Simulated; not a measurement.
**Nudged elastic band run: CH9BN2O**

Input file:

```yaml
crystal:
  periodic: [false, false, false]
  atoms:
    - { symbol: B, position_ang: [0.269635, -0.77984, -0.203612] }
    - { symbol: H, position_ang: [0.519681, -1.604387, 0.631227] }
    - { symbol: "N", position_ang: [1.305138, -0.277293, -1.013434] }
    - { symbol: H, position_ang: [2.268396, -0.527286, -0.852742] }
    - { symbol: H, position_ang: [1.193346, 0.476075, -1.678104] }
    - { symbol: "N", position_ang: [-1.082091, -0.311405, -0.318427] }
    - { symbol: H, position_ang: [-1.831626, -0.851751, 0.09142] }
    - { symbol: H, position_ang: [-1.393232, 0.213125, -1.128145] }
    - { symbol: O, position_ang: [-0.753833, 2.101108, 1.35416] }
    - { symbol: C, position_ang: [-1.485936, 3.00315, 0.559433] }
    - { symbol: H, position_ang: [-1.150023, 3.023971, -0.495045] }
    - { symbol: H, position_ang: [-2.573202, 2.800275, 0.561199] }
    - { symbol: H, position_ang: [-1.334203, 4.005756, 0.974002] }
    - { symbol: H, position_ang: [-0.86085, 1.220701, 0.937869] }
basis:
  gaussian: { orbitals: "6-31G*" }
hamiltonian:
  xc: r2scan
  dispersion: d4
neb:
  order_check: false
  images: 5
  f_tol: 0.03
  max_iterations: 60
  final_atoms:
    - { symbol: B, position_ang: [-0.26103128, 0.51072044, -0.74527596] }
    - { symbol: H, position_ang: [0.88623741, 0.72115944, 3.14326604] }
    - { symbol: "N", position_ang: [0.97327444, -0.15823809, -0.98963767] }
    - { symbol: H, position_ang: [1.03678475, -1.01956524, -1.50984805] }
    - { symbol: H, position_ang: [1.74804508, -0.01149411, -0.35936718] }
    - { symbol: "N", position_ang: [-1.46094716, 0.17408327, -1.4435687] }
    - { symbol: H, position_ang: [-1.45664874, -0.45895382, -2.22946754] }
    - { symbol: H, position_ang: [-2.2911043, 0.7450446, -1.40690014] }
    - { symbol: O, position_ang: [-0.22743404, 1.51199679, 0.21813361] }
    - { symbol: C, position_ang: [-1.39783431, 2.24343885, 0.50621897] }
    - { symbol: H, position_ang: [-2.21856854, 1.58781718, 0.83892464] }
    - { symbol: H, position_ang: [-1.16560767, 2.94522177, 1.31450489] }
    - { symbol: H, position_ang: [-1.74198487, 2.82274067, -0.36639865] }
    - { symbol: H, position_ang: [0.66801923, 0.87822725, 2.44921675] }
  initial_path:
    images:
      - { positions_ang: [[0.269635, -0.77984, -0.203612], [0.519681, -1.604387, 0.631227], [1.305138, -0.277293, -1.013434], [2.268396, -0.527286, -0.852742], [1.193346, 0.476075, -1.678104], [-1.082091, -0.311405, -0.318427], [-1.831626, -0.851751, 0.09142], [-1.393232, 0.213125, -1.128145], [-0.753833, 2.101108, 1.35416], [-1.485936, 3.00315, 0.559433], [-1.150023, 3.023971, -0.495045], [-2.573202, 2.800275, 0.561199], [-1.334203, 4.005756, 0.974002], [-0.86085, 1.220701, 0.937869]] }
      - { positions_ang: [[0.17571236, -0.52237976, -0.14511084], [0.34863911, -1.08478464, 0.92458672], [1.31026888, -0.18711126, -0.94881064], [2.10262523, -0.65967996, -0.9350463], [1.38935982, 0.62120279, -1.47897827], [-1.17592937, -0.19753754, -0.47430601], [-1.90197641, -0.8275375, -0.17212789], [-1.46509074, 0.43050271, -1.21584588], [-0.56816429, 1.93076931, 1.08713964], [-1.45225046, 2.78919849, 0.52364465], [-1.49089258, 2.6039601, -0.34751368], [-2.2921532, 2.74847794, 0.86355361], [-1.28339758, 3.76347972, 0.60313254], [-0.60555077, 1.0836386, 1.13548335]] }
      - { positions_ang: [[0.08178972, -0.26491952, -0.08660969], [0.17759723, -0.56518229, 1.21794643], [1.31539975, -0.09692951, -0.88418728], [1.93685446, -0.79207392, -1.01735059], [1.58537365, 0.76633058, -1.27985255], [-1.26976773, -0.08367008, -0.63018501], [-1.97232683, -0.803324, -0.43567578], [-1.53694948, 0.64788042, -1.30354676], [-0.38249557, 1.76043061, 0.82011928], [-1.41856492, 2.57524698, 0.4878563], [-1.83176216, 2.1839492, -0.19998235], [-2.0111044, 2.69668088, 1.16590822], [-1.23259217, 3.52120344, 0.23226308], [-0.35025154, 0.9465762, 1.3330977]] }
      - { positions_ang: [[-0.01213292, -0.00745928, -0.02810853], [0.00655534, -0.04557993, 1.51130615], [1.32053063, -0.00674777, -0.81956392], [1.77108369, -0.92446788, -1.09965489], [1.78138747, 0.91145837, -1.08072682], [-1.3636061, 0.03019739, -0.78606402], [-2.04267724, -0.7791105, -0.69922366], [-1.60880821, 0.86525813, -1.39124764], [-0.19682686, 1.59009192, 0.55309893], [-1.38487938, 2.36129547, 0.45206795], [-2.17263174, 1.76393829, -0.05245103], [-1.7300556, 2.64488383, 1.46826282], [-1.18178675, 3.27892716, -0.13860638], [-0.09495232, 0.8095138, 1.53071205]] }
      - { positions_ang: [[-0.09509904, 0.16526729, -0.26716434], [0.2997827, 0.20999986, 2.05529278], [1.20477857, -0.05724454, -0.87625517], [1.52631738, -0.956167, -1.23638594], [1.77027334, 0.60380755, -0.84027361], [-1.39605312, 0.07815935, -1.00523225], [-1.84733441, -0.67239161, -1.20930496], [-1.83624024, 0.82518695, -1.39646514], [-0.20702925, 1.56406021, 0.44144382], [-1.38919769, 2.32200993, 0.47011829], [-2.18794401, 1.70523125, 0.24467419], [-1.54190629, 2.74499647, 1.41701018], [-1.36851946, 3.126865, -0.21453714], [0.15937153, 0.83241829, 1.83688029]] }
      - { positions_ang: [[-0.17806516, 0.33799387, -0.50622015], [0.59301005, 0.46557965, 2.59927941], [1.0890265, -0.10774131, -0.93294642], [1.28155106, -0.98786612, -1.37311699], [1.75915921, 0.29615672, -0.5998204], [-1.42850014, 0.12612131, -1.22440048], [-1.65199157, -0.56567271, -1.71938625], [-2.06367227, 0.78511578, -1.40168264], [-0.21723165, 1.5380285, 0.32978872], [-1.393516, 2.28272439, 0.48816863], [-2.20325628, 1.64652421, 0.54179942], [-1.35375698, 2.84510912, 1.36575754], [-1.55525217, 2.97480283, -0.29046789], [0.41369538, 0.85532277, 2.14304852]] }
      - { positions_ang: [[-0.26103128, 0.51072044, -0.74527596], [0.88623741, 0.72115944, 3.14326604], [0.97327444, -0.15823809, -0.98963767], [1.03678475, -1.01956524, -1.50984805], [1.74804508, -0.01149411, -0.35936718], [-1.46094716, 0.17408327, -1.4435687], [-1.45664874, -0.45895382, -2.22946754], [-2.2911043, 0.7450446, -1.40690014], [-0.22743404, 1.51199679, 0.21813361], [-1.39783431, 2.24343885, 0.50621897], [-2.21856854, 1.58781718, 0.83892464], [-1.16560767, 2.94522177, 1.31450489], [-1.74198487, 2.82274067, -0.36639865], [0.66801923, 0.87822725, 2.44921675]] }
```

Command:

```bash
$ dft run input.yaml --threads 2 --pin off --max-ram 3072MiB --backend cpu --events-out ev --progress --plain --runs-dir out
```

Output, in part (warnings, iteration lines):

```
NEB end point (image 0): max|allowed force component| = 2.016e-2 eV/Å (the criterion of neb.relax_end_points is 1.000e-2)
NEB end point (image 6): max|allowed force component| = 2.302e-2 eV/Å (the criterion of neb.relax_end_points is 1.000e-2)
NEB iter   1: max|band force component| = 1.231e1 eV/Å  barrier→ = 4.9104 eV  barrier← = 5.7517 eV  Δτ_max = 0.2000 Å  (196 SCF iters)
NEB iter   2: max|band force component| = 3.740e0 eV/Å  barrier→ = 2.9485 eV  barrier← = 3.7899 eV  Δτ_max = 0.2000 Å  (181 SCF iters)
NEB iter   3: max|band force component| = 1.619e0 eV/Å  barrier→ = 2.4744 eV  barrier← = 3.3157 eV  Δτ_max = 0.1993 Å  (165 SCF iters)
NEB iter   4: max|band force component| = 7.900e-1 eV/Å  barrier→ = 2.2134 eV  barrier← = 3.0548 eV  Δτ_max = 0.2000 Å  (139 SCF iters)
NEB iter   5: max|band force component| = 5.996e-1 eV/Å  barrier→ = 1.9989 eV  barrier← = 2.8403 eV  Δτ_max = 0.1980 Å  (140 SCF iters)
NEB iter   6: max|band force component| = 8.408e-1 eV/Å  barrier→ = 1.8657 eV  barrier← = 2.7071 eV  Δτ_max = 0.1010 Å  (144 SCF iters)
NEB iter   7: max|band force component| = 4.394e-1 eV/Å  barrier→ = 1.8064 eV  barrier← = 2.6478 eV  CI = image 3  Δτ_max = 0.0999 Å  (146 SCF iters)
NEB iter   8: max|band force component| = 4.969e-1 eV/Å  barrier→ = 1.8048 eV  barrier← = 2.6462 eV  CI = image 3  Δτ_max = 0.1001 Å  (144 SCF iters)
NEB iter   9: max|band force component| = 4.214e-1 eV/Å  barrier→ = 1.7734 eV  barrier← = 2.6148 eV  CI = image 3  Δτ_max = 0.1987 Å  (141 SCF iters)
NEB iter  10: max|band force component| = 5.696e-1 eV/Å  barrier→ = 1.7078 eV  barrier← = 2.5492 eV  CI = image 3  Δτ_max = 0.1021 Å  (148 SCF iters)
NEB iter  11: max|band force component| = 5.154e-1 eV/Å  barrier→ = 1.6628 eV  barrier← = 2.5042 eV  CI = image 3  Δτ_max = 0.1000 Å  (143 SCF iters)
NEB iter  12: max|band force component| = 5.852e-1 eV/Å  barrier→ = 1.6573 eV  barrier← = 2.4987 eV  CI = image 3  Δτ_max = 0.1004 Å  (142 SCF iters)
NEB iter  13: max|band force component| = 3.202e-1 eV/Å  barrier→ = 1.6973 eV  barrier← = 2.5387 eV  CI = image 3  Δτ_max = 0.1002 Å  (144 SCF iters)
NEB iter  14: max|band force component| = 4.386e-1 eV/Å  barrier→ = 1.6633 eV  barrier← = 2.5046 eV  CI = image 3  Δτ_max = 0.0501 Å  (143 SCF iters)
NEB iter  15: max|band force component| = 3.400e-1 eV/Å  barrier→ = 1.6465 eV  barrier← = 2.4879 eV  CI = image 3  Δτ_max = 0.1003 Å  (148 SCF iters)
NEB iter  16: max|band force component| = 3.172e-1 eV/Å  barrier→ = 1.6437 eV  barrier← = 2.4851 eV  CI = image 3  Δτ_max = 0.0823 Å  (146 SCF iters)
NEB iter  17: max|band force component| = 2.410e-1 eV/Å  barrier→ = 1.6428 eV  barrier← = 2.4842 eV  CI = image 3  Δτ_max = 0.0580 Å  (153 SCF iters)
NEB iter  18: max|band force component| = 2.188e-1 eV/Å  barrier→ = 1.6386 eV  barrier← = 2.4799 eV  CI = image 3  Δτ_max = 0.0496 Å  (153 SCF iters)
NEB iter  19: max|band force component| = 7.940e-2 eV/Å  barrier→ = 1.6391 eV  barrier← = 2.4805 eV  CI = image 3  Δτ_max = 0.0294 Å  (149 SCF iters)
NEB iter  20: max|band force component| = 8.658e-2 eV/Å  barrier→ = 1.6355 eV  barrier← = 2.4769 eV  CI = image 3  Δτ_max = 0.0147 Å  (147 SCF iters)
NEB iter  21: max|band force component| = 7.847e-2 eV/Å  barrier→ = 1.6351 eV  barrier← = 2.4765 eV  CI = image 3  Δτ_max = 0.0294 Å  (146 SCF iters)
NEB iter  22: max|band force component| = 9.872e-2 eV/Å  barrier→ = 1.6359 eV  barrier← = 2.4773 eV  CI = image 3  Δτ_max = 0.0147 Å  (144 SCF iters)
NEB iter  23: max|band force component| = 8.578e-2 eV/Å  barrier→ = 1.6365 eV  barrier← = 2.4779 eV  CI = image 3  Δτ_max = 0.0147 Å  (145 SCF iters)
NEB iter  24: max|band force component| = 9.301e-2 eV/Å  barrier→ = 1.6350 eV  barrier← = 2.4764 eV  CI = image 3  Δτ_max = 0.0294 Å  (147 SCF iters)
NEB iter  25: max|band force component| = 1.170e-1 eV/Å  barrier→ = 1.6323 eV  barrier← = 2.4736 eV  CI = image 3  Δτ_max = 0.0588 Å  (142 SCF iters)
NEB iter  26: max|band force component| = 1.727e-1 eV/Å  barrier→ = 1.6303 eV  barrier← = 2.4716 eV  CI = image 3  Δτ_max = 0.0903 Å  (144 SCF iters)
NEB iter  27: max|band force component| = 2.849e-1 eV/Å  barrier→ = 1.6374 eV  barrier← = 2.4788 eV  CI = image 3  Δτ_max = 0.1151 Å  (151 SCF iters)
NEB iter  28: max|band force component| = 4.208e-1 eV/Å  barrier→ = 1.6639 eV  barrier← = 2.5052 eV  CI = image 3  Δτ_max = 0.1173 Å  (149 SCF iters)
NEB iter  29: max|band force component| = 5.971e-1 eV/Å  barrier→ = 1.6989 eV  barrier← = 2.5403 eV  CI = image 3  Δτ_max = 0.1450 Å  (141 SCF iters)
NEB iter  30: max|band force component| = 8.567e-1 eV/Å  barrier→ = 1.7325 eV  barrier← = 2.5739 eV  CI = image 3  Δτ_max = 0.1008 Å  (137 SCF iters)
NEB iter  31: max|band force component| = 1.142e0 eV/Å  barrier→ = 1.6666 eV  barrier← = 2.5080 eV  CI = image 3  Δτ_max = 0.1698 Å  (141 SCF iters)
NEB iter  32: max|band force component| = 1.780e0 eV/Å  barrier→ = 1.6492 eV  barrier← = 2.4906 eV  CI = image 3  Δτ_max = 0.1548 Å  (147 SCF iters)
NEB iter  33: max|band force component| = 1.796e0 eV/Å  barrier→ = 1.5350 eV  barrier← = 2.3764 eV  CI = image 3  Δτ_max = 0.1978 Å  (140 SCF iters)
NEB iter  34: max|band force component| = 1.490e0 eV/Å  barrier→ = 1.2722 eV  barrier← = 2.1136 eV  CI = image 3  Δτ_max = 0.1001 Å  (146 SCF iters)
NEB iter  35: max|band force component| = 1.583e0 eV/Å  barrier→ = 1.1539 eV  barrier← = 1.9952 eV  CI = image 3  Δτ_max = 0.0998 Å  (147 SCF iters)
NEB iter  36: max|band force component| = 1.507e0 eV/Å  barrier→ = 0.9995 eV  barrier← = 1.8409 eV  CI = image 3  Δτ_max = 0.1978 Å  (149 SCF iters)
NEB iter  37: max|band force component| = 1.087e0 eV/Å  barrier→ = 0.8404 eV  barrier← = 1.6818 eV  CI = image 3  Δτ_max = 0.1989 Å  (146 SCF iters)
NEB iter  38: max|band force component| = 7.273e-1 eV/Å  barrier→ = 0.7128 eV  barrier← = 1.5542 eV  CI = image 3  Δτ_max = 0.1989 Å  (153 SCF iters)
NEB iter  39: max|band force component| = 7.622e-1 eV/Å  barrier→ = 0.6139 eV  barrier← = 1.4553 eV  CI = image 3  Δτ_max = 0.2000 Å  (149 SCF iters)
NEB iter  40: max|band force component| = 9.153e-1 eV/Å  barrier→ = 0.4449 eV  barrier← = 1.2863 eV  CI = image 3  Δτ_max = 0.1008 Å  (154 SCF iters)
NEB iter  41: max|band force component| = 5.724e-1 eV/Å  barrier→ = 0.3445 eV  barrier← = 1.1859 eV  CI = image 3  Δτ_max = 0.1004 Å  (143 SCF iters)
NEB iter  42: max|band force component| = 3.118e-1 eV/Å  barrier→ = 0.2935 eV  barrier← = 1.1349 eV  CI = image 3  Δτ_max = 0.2000 Å  (142 SCF iters)
NEB iter  43: max|band force component| = 2.964e-1 eV/Å  barrier→ = 0.2479 eV  barrier← = 1.0892 eV  CI = image 3  Δτ_max = 0.0997 Å  (139 SCF iters)
NEB iter  44: max|band force component| = 3.498e-1 eV/Å  barrier→ = 0.2374 eV  barrier← = 1.0787 eV  CI = image 3  Δτ_max = 0.0999 Å  (143 SCF iters)
NEB iter  45: max|band force component| = 3.621e-1 eV/Å  barrier→ = 0.2178 eV  barrier← = 1.0592 eV  CI = image 3  Δτ_max = 0.0994 Å  (143 SCF iters)
NEB iter  46: max|band force component| = 3.313e-1 eV/Å  barrier→ = 0.1931 eV  barrier← = 1.0345 eV  CI = image 3  Δτ_max = 0.0995 Å  (144 SCF iters)
NEB iter  47: max|band force component| = 3.330e-1 eV/Å  barrier→ = 0.1735 eV  barrier← = 1.0149 eV  CI = image 3  Δτ_max = 0.1980 Å  (139 SCF iters)
NEB iter  48: max|band force component| = 6.167e-1 eV/Å  barrier→ = 0.1416 eV  barrier← = 0.9830 eV  CI = image 3  Δτ_max = 0.1003 Å  (141 SCF iters)
NEB iter  49: max|band force component| = 3.956e-1 eV/Å  barrier→ = 0.1284 eV  barrier← = 0.9697 eV  CI = image 3  Δτ_max = 0.1002 Å  (142 SCF iters)
NEB iter  50: max|band force component| = 2.309e-1 eV/Å  barrier→ = 0.1177 eV  barrier← = 0.9591 eV  CI = image 3  Δτ_max = 0.1002 Å  (141 SCF iters)
NEB iter  51: max|band force component| = 1.894e-1 eV/Å  barrier→ = 0.1141 eV  barrier← = 0.9555 eV  CI = image 3  Δτ_max = 0.1000 Å  (142 SCF iters)
NEB iter  52: max|band force component| = 1.724e-1 eV/Å  barrier→ = 0.1144 eV  barrier← = 0.9558 eV  CI = image 3  Δτ_max = 0.1934 Å  (142 SCF iters)
NEB iter  53: max|band force component| = 2.867e-1 eV/Å  barrier→ = 0.1148 eV  barrier← = 0.9562 eV  CI = image 3  Δτ_max = 0.0978 Å  (139 SCF iters)
NEB iter  54: max|band force component| = 2.362e-1 eV/Å  barrier→ = 0.1122 eV  barrier← = 0.9535 eV  CI = image 3  Δτ_max = 0.0981 Å  (143 SCF iters)
NEB iter  55: max|band force component| = 1.540e-1 eV/Å  barrier→ = 0.1122 eV  barrier← = 0.9535 eV  CI = image 3  Δτ_max = 0.1937 Å  (142 SCF iters)
NEB iter  56: max|band force component| = 2.183e-1 eV/Å  barrier→ = 0.1181 eV  barrier← = 0.9595 eV  CI = image 3  Δτ_max = 0.0984 Å  (140 SCF iters)
NEB iter  57: max|band force component| = 3.393e-1 eV/Å  barrier→ = 0.1250 eV  barrier← = 0.9664 eV  CI = image 3  Δτ_max = 0.0492 Å  (144 SCF iters)
NEB iter  58: max|band force component| = 2.795e-1 eV/Å  barrier→ = 0.1262 eV  barrier← = 0.9676 eV  CI = image 3  Δτ_max = 0.0490 Å  (144 SCF iters)
NEB iter  59: max|band force component| = 2.881e-1 eV/Å  barrier→ = 0.1258 eV  barrier← = 0.9672 eV  CI = image 3  Δτ_max = 0.0982 Å  (143 SCF iters)
NEB iter  60: max|band force component| = 3.458e-1 eV/Å  barrier→ = 0.1254 eV  barrier← = 0.9668 eV  CI = image 3  Δτ_max = 0.1974 Å  (142 SCF iters)
Error: NEB band did not converge after 60 iterations: max|band force component| = 3.46e-1 eV/Å (threshold 3.0e-2); raise `neb.max_iterations` in a new run, which can start from the last band evaluated (`neb.initial_path`, with `crystal.atoms` and `neb.final_atoms` set to its first and last images), …
```

It did not converge within its limit. The band didn't meet its force threshold, so its energies are provisional: the largest band force was still 0.35 eV/Å, and over the last iterations the top stayed at 0.13 eV. Neighbouring images lie up to 2.8 Å apart, so the band is torn or far too coarse. Inner images lie below an end point, which means an intermediate or an end that isn't the lowest structure nearby. The orbitals stay closed-shell, which can raise the energy where a bond breaks towards radicals; this wasn't checked here.

Final band (atoms are numbered from 1 in the order of the input):

```csv
image,path coordinate (Å),energy (kcal/mol),B1–H2 (Å),O9–H14 (Å),B1–O9 (Å)
0,0.00,0.0,1.20,0.98,3.43
1,2.82,-1.4,1.20,0.98,3.25
2,5.64,0.9,1.20,0.97,3.36
3,8.46,2.9,1.21,0.97,3.18
4,11.23,-13.8,2.65,2.14,1.40
5,14.01,-18.3,3.80,2.65,1.39
6,16.78,-19.4,4.06,2.49,1.39
```

Run time: 17 min on 2 threads of Arm Neoverse V1 (shared host), peak memory 0.16 GiB.
